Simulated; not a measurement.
Results of a calculation; reference values are marked as such.
All-electron atom: Fm I in [Rn] 5f12 7s1 7p1 (not the ground configuration).

Code: a radial shooting solver on a logarithmic mesh with Libxc functionals. Model: scalar-relativistic Kohn-Sham, LDA (Slater exchange, Perdew-Wang correlation), spin-polarised, spherical densities, finite nucleus; open shells are filled with parallel spins first (spin-orbit coupling, left out, can overturn this in heavy ions); Fermi nuclear charge, rms radius 5.89 fm (estimated from 0.836 A^(1/3) + 0.57 fm).

Energy parts (hartree):
part                       energy
total                 -34676.0386
kinetic                42350.6808
electron-nucleus      -89250.4843
Hartree                12757.7186
exchange-correlation    -533.9537

Orbitals (lengths in bohr, moments of r in powers of bohr):
| orbital | occ. | eigenvalue (hartree) | <1/r> | <r^2> |
|---|---|---|---|---|
| 1s up | 1 | -5235.257 | 143.6 | 0.0002052 |
| 1s down | 1 | -5235.256 | 143.6 | 0.0002052 |
| 2s up | 1 | -1011.751 | 33.92 | 0.003030 |
| 2s down | 1 | -1011.750 | 33.92 | 0.003030 |
| 2p up | 3 | -813.7464 | 26.91 | 0.002845 |
| 2p down | 3 | -813.7456 | 26.91 | 0.002845 |
| 3s up | 1 | -262.0929 | 12.39 | 0.01945 |
| 3s down | 1 | -262.0827 | 12.39 | 0.01945 |
| 3p up | 3 | -208.1609 | 10.45 | 0.02162 |
| 3p down | 3 | -208.1502 | 10.45 | 0.02162 |
| 3d up | 5 | -167.1580 | 9.592 | 0.01815 |
| 3d down | 5 | -167.1492 | 9.592 | 0.01815 |
| 4s up | 1 | -69.86749 | 5.434 | 0.08820 |
| 4s down | 1 | -69.85986 | 5.434 | 0.08821 |
| 4p up | 3 | -52.30766 | 4.664 | 0.1055 |
| 4p down | 3 | -52.30051 | 4.664 | 0.1055 |
| 4d up | 5 | -36.69951 | 4.207 | 0.1141 |
| 4d down | 5 | -36.69164 | 4.207 | 0.1140 |
| 4f up | 7 | -20.90256 | 3.869 | 0.1078 |
| 4f down | 7 | -20.89181 | 3.869 | 0.1078 |
| 5s up | 1 | -16.10183 | 2.521 | 0.3589 |
| 5s down | 1 | -16.07088 | 2.523 | 0.3585 |
| 5p up | 3 | -10.45040 | 2.139 | 0.4644 |
| 5p down | 3 | -10.41261 | 2.141 | 0.4639 |
| 5d up | 5 | -5.10276 | 1.795 | 0.6278 |
| 5d down | 5 | -5.06015 | 1.796 | 0.6273 |
| 5f up | 7 | -0.27405 | 1.211 | 1.567 |
| 5f down | 5 | -0.23275 | 1.207 | 1.584 |
| 6s up | 1 | -2.29179 | 1.062 | 1.751 |
| 6s down | 1 | -2.25427 | 1.060 | 1.758 |
| 6p up | 3 | -1.00412 | 0.8057 | 2.920 |
| 6p down | 3 | -0.97408 | 0.8036 | 2.924 |
| 7s up | 1 | -0.21109 | 0.3408 | 15.17 |
| 7s down | 0 | -0.17284 | 0.3401 | 15.61 |
| 7p up | 1 | -0.07153 | 0.2206 | 35.51 |
| 7p down | 0 | -0.04236 | 0.1972 | 46.24 |

The highest occupied level is 7p up at -1.946 eV. The configuration is held as typed, so some empty levels lie below it. Spin moment in Bohr magnetons: 4. The density falls to 0.001 e/bohr^3 at r = 5.18 bohr. The spin density at the nucleus is 280.2 e/bohr^3 (1s 0.8, 2s -1.7, 3s -8.1, 4s 5.7, 5s -27.7, 6s 21.9, 7s 289.2). Summed over all electrons, <r^2> = 104.2 bohr^2, which gives a Langevin (diamagnetic) susceptibility term of -82.5 x 10^-6 cm^3/mol.

The run behind this needed 0.36 s of wall time on one thread (processor not recorded).
